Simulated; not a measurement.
Calculated with an electronic-structure code (gas phase, PBE0-D4/def2-TZVP geometries, no zero-point term in ΔE). CBS: MP2 limit from def2 TZ/QZ plus the TZ coupled-cluster correction, frozen cores. This one scheme is used for every species. DFT in def2-TZVPP. For Se outer-core shells are correlated without core-valence functions, which leaves a few kJ/mol of doubt a bond. Scalar relativity is left out up to krypton. One conformer a species, not always the lowest.

Consider the formal exchange of groups at a C–O bond: `N=COC[SeH]` + `CCl` → `N=CCCl` + `OC[SeH]`.

(1) Is it downhill or uphill in electronic energy at CCSD(T)/CBS, and by how much? (An estimate is asked.)

(2) What do these levels give: ωB97X-V, B2PLYP, PBE0, MP2/def2-QZVPP, SCS-MP2/def2-QZVPP, MP2/CBS(def2)? (Best estimate.)

Largest T1 diagnostic among the species: 0.012.

Results:

(1) The calculation gave: Nearly level: ΔE = +0.01 eV.

(2) The program gave: ωB97X-V 0.08, B2PLYP 0.07, PBE0 0.04, MP2/def2-QZVPP 0.02, SCS-MP2/def2-QZVPP 0.04, MP2/CBS(def2) 0.01 eV.

In def2-TZVPP, CCSD(T) changes the Hartree–Fock value by −0.07 eV (the triples alone add +0.01 eV) and MP2 changes it by −0.07 eV.

Wall-clock times of runs on species here (5 to 10 atoms): PBE0-D4/def2-TZVPP single point (4 runs), 1.3 to 3.4 s each on 2 to 4 threads; PBE0-D4/def2-TZVP vibrational analysis (3 runs), 16 to 96 s each on 2 threads. They ran on Arm Neoverse V1 or Arm Neoverse V2 (where recorded). Some hosts were shared with other jobs. The program was a development build.
